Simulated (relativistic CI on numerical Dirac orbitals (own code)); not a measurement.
Np82+: computed level list

These numbers are calculated, not measured: Dirac-Coulomb-Breit CI, separate exchange-only KLI orbitals for each configuration, QED by a radiative potential, unscaled Slater integrals (own radial code, finite nucleus).

CI space (outside the closed core [Ne]): 3s, 3p, 3d, 4s, 4p, 4d, 4f, 5s, 5p, 5d, 5f, 5g, 6s, 6p, 6d. Levels of other configurations are missing.

The lowest level is 3s 2S_1/2, with 100 % of that term; Hund's rules for 3s give 2S with J = 1/2, in agreement.

```tsv
No.	Configuration	Term	J	E (Ry)	%	Landé g	jj configuration (%)
1	3s	2S	1/2	0.000	100	1.969	3s (100)
2	3p	2P°	1/2	17.155	100	0.632	3p1/2 (100)
3	3p	2P°	3/2	100.836	100	1.310	3p3/2 (100)
4	3d	2D	3/2	119.038	100	0.776	3d3/2 (100)
5	3d	2D	5/2	136.793	100	1.178	3d5/2 (100)
6	4s	2S	1/2	422.722	100	1.984	4s (100)
7	4p	2P°	1/2	429.731	100	0.648	4p1/2 (100)
8	4p	2P°	3/2	463.989	100	1.321	4p3/2 (100)
9	4d	2D	3/2	470.878	100	0.787	4d3/2 (100)
10	4d	2D	5/2	478.547	100	1.188	4d5/2 (100)
11	4f	2F°	5/2	481.956	100	0.845	4f5/2 (100)
12	4f	2F°	7/2	485.351	100	1.131	4f7/2 (100)
13	5s	2S	1/2	609.466	100	1.991	5s (100)
14	5p	2P°	1/2	612.953	100	0.655	5p1/2 (100)
15	5p	2P°	3/2	630.134	100	1.326	5p3/2 (100)
16	5d	2D	3/2	633.499	100	0.791	5d3/2 (100)
17	5d	2D	5/2	637.449	100	1.193	5d5/2 (100)
18	5f	2F°	5/2	639.150	100	0.849	5f5/2 (100)
19	5f	2F°	7/2	640.898	100	1.136	5f7/2 (100)
20	5g	2G	7/2	641.127	100	0.881	5g7/2 (100)
21	5g	2G	9/2	642.157	100	1.104	5g9/2 (100)
22	6s	2S	1/2	707.806	100	1.995	6s (100)
23	6p	2P°	1/2	709.781	100	0.658	6p1/2 (100)
24	6p	2P°	3/2	719.575	100	1.328	6p3/2 (100)
25	6d	2D	3/2	721.471	100	0.794	6d3/2 (100)
26	6d	2D	5/2	723.759	100	1.195	6d5/2 (100)
```

Energies count from the lowest computed level; ° marks odd parity. Filled j subshells are mostly left out of the jj labels.

The mean weight of the leading LS term, summed over parents, in these 26 levels is 100 %, and that of the leading jj configuration (from the same eigenvectors) 100 %.

At this charge energies of transitions that change n are usually good to better than 1 %, and those within a shell (Δn = 0) to a few per cent.

The run behind this took 0.95 s of wall time on one thread (processor not recorded).
